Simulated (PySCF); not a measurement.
## Spinor energies of Rf⁷⁴⁺ (rutherfordium, charge +74)

Start: [Ar] 3d10 4s2. Calculated with PySCF 2.14 in an uncontracted even-tempered set (17 s from 6.9 bohr⁻², ratio 2.6; 16 p from 9 bohr⁻², ratio 2.6; 10 d from 9 bohr⁻², ratio 2.6; 6 f from 9.2 bohr⁻², ratio 2.8): generalised Hartree-Fock with the X2C-1e Hamiltonian and a Gaussian nucleus; spin-orbit coupling (SO) screened by Boettger's factors.

```csv
spinor shell,electrons,"ε, screened SO (eV)",weight of nominal j (screened SO),"rms radius, screened SO (bohr)"
1s1/2,2,-163038.8,1.000,0.0125
2s1/2,2,-36330.9,1.000,0.0507
2p1/2,2,-35359.9,1.000,0.0419
2p3/2,4,-28147.9,1.000,0.0530
3s1/2,2,-13135.1,1.000,0.128
3p1/2,2,-12702.6,1.000,0.121
3p3/2,4,-10896.4,1.000,0.141
3d3/2,4,-10279.5,1.000,0.121
3d5/2,6,-9937.1,1.000,0.126
4s1/2,2,-6465.5,1.000,0.255
```

```csv
quantity,screened SO
E (hartree),-33335.14628
M_J,0
⟨J²⟩,0.000
⟨L²⟩,0.315
⟨S²⟩,0.315
```

Breit and QED terms are absent; they matter most for the inner s and p1/2 levels.

Densities and radii are taken from the X2C orbitals without a picture-change correction, which distorts them close to the nucleus.

Cost: the PySCF run behind this needed 20 s of wall time on one thread of Arm Neoverse V2. The host was shared with other jobs, which can slow a run. Work shared with other runs, such as the integrals, isn't counted.
